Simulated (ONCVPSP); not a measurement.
# Pseudopotential generation for palladium (Pd): ONCV, PBE, scalar-relativistic.

* Element: Pd (Z = 46)
* Generator: ONCVPSP 4.0.1
* Type: optimised norm-conserving Vanderbilt (ONCV)
* Functional: PBE
* Relativity: scalar-relativistic
* Frozen core: [Ar] 3d10
* Valence charge: 18
* Reference configuration: 4s2 4p6 4d10
* Partial waves: 4s: rc 1.10 bohr, ncon 4, nbas 7, qcut 6.5 1/bohr, 1 projector; 4p: rc 1.05 bohr, ncon 3, nbas 7, qcut 7 1/bohr, 2 projectors, debl 3.9 Ha; 4d: rc 1.50 bohr, ncon 4, nbas 9, qcut 8.9 1/bohr, 2 projectors, debl 3.7 Ha
* Local potential: polynomial inside 0.95 bohr (lpopt 4, dvloc0 2 Ha)
* Core correction: Teter function fitted to the true core (icmod 2), fcfact 0.55

All-electron outer shells of the reference configuration (PBE, scalar-relativistic, ld1.x):

| shell | level (eV) | outermost node (bohr) | outermost maximum (bohr) |
| --- | --- | --- | --- |
| 4s | -85.33 | 0.45 | 0.85 |
| 4p | -51.20 | 0.46 | 0.91 |
| 4d | -4.05 | 0.45 | 1.10 |

What the tests gave:

```
Cutoffs needed             : 125 Ha and 205 Ha (the cutoffs (Ha) at which the residual kinetic energy of the hardest occupied pseudo-wave falls to 1 and 0.1 mHa per electron)
Ghost test                 : no bound ghost flagged; no localised positive-energy state flagged
Configuration tests        : 1 of 4 tests not solved or not reliable
rms error of d²Exc/dni dnj : 2.45 mHa without and 0.54 mHa with the model core
```

Generation and tests took about 3 s on one core of a shared server CPU.
